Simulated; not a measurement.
Th75+, configuration [Ne] 3s2 3p3 (the NIST ground configuration). All-electron calculation, non-relativistic Kohn-Sham, LDA (Slater exchange, Perdew-Wang correlation), spin-unpolarised, spherical densities, point nucleus; relativity is left out, which matters for an element this heavy. Program: a radial shooting solver on a logarithmic mesh with Libxc functionals.

Unscreened Slater integrals over Kohn-Sham orbitals (eV).

\begin{tabular}{lr}
integral & value \\ \hline
F0(3p,3p) & 160.18 \\
F2(3p,3p) & 80.508 \\
F0(3p,3s) & 154.63 \\
G1(3p,3s) & 97.313 \\
F0(3p,2p) & 210.46 \\
F2(3p,2p) & 55.939 \\
G0(3p,2p) & 21.734 \\
G2(3p,2p) & 24.444 \\
F0(3p,2s) & 202.50 \\
G1(3p,2s) & 18.012 \\
F0(3s,3s) & 150.22 \\
F0(3s,2p) & 196.60 \\
G1(3s,2p) & 20.866 \\
F0(3s,2s) & 191.17 \\
G0(3s,2s) & 16.511 \\
F0(2p,2p) & 421.94 \\
F2(2p,2p) & 202.93 \\
F0(2p,2s) & 379.20 \\
G1(2p,2s) & 209.44 \\
F0(2s,2s) & 353.05 \\
\end{tabular}

Derived for the open shells (J is the average intra-shell exchange parameter used in DFT+U). 3p: J = F2/5 = 16.10 eV.

Run time: the calculation behind this took 0.04 s on one thread (processor not recorded).
